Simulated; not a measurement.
```yaml
crystal:
  periodic: [false, false, false]
  atoms:
    - {symbol: S, position_ang: [-1.805490, 1.013315, -0.291417]}
    - {symbol: C, position_ang: [-0.071675, 1.225744, -0.395820]}
    - {symbol: C, position_ang: [0.812087, 0.272216, -0.106179]}
    - {symbol: Ge, position_ang: [0.378420, -1.524020, 0.481019]}
    - {symbol: H, position_ang: [-2.137734, 2.255019, -0.669917]}
    - {symbol: H, position_ang: [0.248098, 2.210865, -0.721354]}
    - {symbol: H, position_ang: [1.861790, 0.528486, -0.211722]}
    - {symbol: H, position_ang: [-0.632693, -2.173378, -0.479744]}
    - {symbol: H, position_ang: [-0.238407, -1.502538, 1.890646]}
    - {symbol: H, position_ang: [1.668704, -2.356811, 0.507186]}
basis:
  gaussian: {orbitals: def2-mTZVPP}
total_charge: 3
magnetization: {spin_polarized: true, initial_magnetization: 1}
hamiltonian: {xc: {name: BLYP}, dispersion: d3bj}
accuracy: high
output: {forces: true}
```

```sh
$ dft run in.yaml --threads 4 --pin off --events-out ev --progress --plain --max-ram 10444MiB
```

It prints (some lines left out):

```
Functional definition: BLYP
2748 factors; integrals over basis functions are off by at most 2.4e-8 eV
mean field evaluation 1: about -69369.9689 eV, gradient 1.3e2 eV
mean field evaluation 2: about -68605.2867 eV, gradient 2.3e2 eV
mean field evaluation 4: about -69362.9750 eV, gradient 1.1e2 eV
mean field evaluation 8: about -69480.5769 eV, gradient 3.9e0 eV
mean field evaluation 16: about -69480.9857 eV, gradient 2.5e-5 eV
mean field -69480.98566921 eV, -2553.3791274400 hartree, gradient 1.5e-8 eV, S^2 0.810428; 10 other end points of the search recorded, 0 dependent functions left out
reference -69480.98572542 eV, -2553.3791295056 hartree; 32, 31 occupied and 99, 100 virtual orbitals, 2748 factors
Total energy: -69481.50954118 eV, -2553.3983793797 hartree
Atom 0 at    -1.805490     1.013315    -0.291417 Å, force     1.092060    -0.728354     0.161999 eV/Å
Atom 1 at    -0.071675     1.225744    -0.395820 Å, force    -3.800370     3.552099    -1.048164 eV/Å
Atom 2 at     0.812087     0.272216    -0.106179 Å, force     1.093939    -2.881881     0.947456 eV/Å
Atom 3 at     0.378420    -1.524020     0.481019 Å, force    -0.756033     0.305941     0.300608 eV/Å
Atom 4 at    -2.137734     2.255019    -0.669917 Å, force    -0.516988     1.297833    -0.367067 eV/Å
Atom 5 at     0.248098     2.210865    -0.721354 Å, force     0.164498     0.674919    -0.213263 eV/Å
Atom 6 at     1.861790     0.528486    -0.211722 Å, force     1.078747     0.134202    -0.082006 eV/Å
Atom 7 at    -0.632693    -2.173378    -0.479744 Å, force    -0.137665    -0.711993    -1.213991 eV/Å
Atom 8 at    -0.238407    -1.502538     1.890646 Å, force     0.283218     0.094335     1.296765 eV/Å
Atom 9 at     1.668704    -2.356811     0.507186 Å, force     1.498595    -1.737102     0.217664 eV/Å
Dipole moment:    -0.206874     0.962556    -0.318680 e Å
```

What is wrong with this run?

The charge is far from anything that the molecule holds. Self-consistency was reached. The result belongs to that input, not to the molecule as meant.
